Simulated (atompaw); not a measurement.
**Cutoff test, H (Z = 1), PAW (atompaw)**

| Quantity | Value |
| --- | --- |
| Element | hydrogen (H) |
| Generator | atompaw 4.2.0.5 |
| Type | PAW |
| Functional | LDA (PW92) |
| Relativity | non-relativistic |
| Frozen core | none |
| Valence charge | 1 |
| Reference configuration | 1s0.5 (charge +0.5) |
| Partial waves | 1s (bound): rc 1.15 bohr; 1s channel at -0.25 Ry: rc 1.15 bohr; 2p channel at 0.2 Ry: rc 0.95 bohr |
| Local potential | vpsmatchnc scheme with l = 2 at 0 Ry, radius 0.75 bohr |
| Core correction | none |
| Augmentation charge | besselshape compensation charge, radius 0.95 bohr; PAW radius 1.15 bohr; waves and projectors: custom polynom2 7 10 vanderbiltortho |

The pseudo-atom Hamiltonian at the reference potential is diagonalised in spherical Bessel functions j_l(qr) that vanish at 20 bohr, with q² up to the cutoff. All-electron valence levels (Ry): 1s -0.9062.

Problem. How do the lowest levels (Ry) of each channel move with the cutoff, and are there ghosts?

Solution.

```csv
cutoff (Ry),s #1,p #1,d #1,d #2,f #1,f #2,Σ f·Δε (mRy)
8,-0.8802,-0.1160,-0.0091,0.0852,0.0426,0.1696,13.0
10,-0.8927,-0.1162,-0.0091,0.0852,0.0426,0.1696,6.8
12,-0.8997,-0.1162,-0.0091,0.0852,0.0426,0.1696,3.2
18,-0.9056,-0.1163,-0.0091,0.0852,0.0426,0.1696,0.3
21,-0.9060,-0.1163,-0.0091,0.0852,0.0426,0.1696,0.1
25,-0.9061,-0.1163,-0.0091,0.0852,0.0426,0.1696,0.0
400,-0.9062,-0.1163,-0.0091,0.0852,0.0426,0.1696,0.0
```

Result: no extra level below or beside the all-electron valence levels (s, p, d, f tested); 10 mRy is reached at 10 Ry and 1 mRy at 18 Ry.

The atompaw run behind this took 0.27 s (wall time) on one thread (processor not recorded).
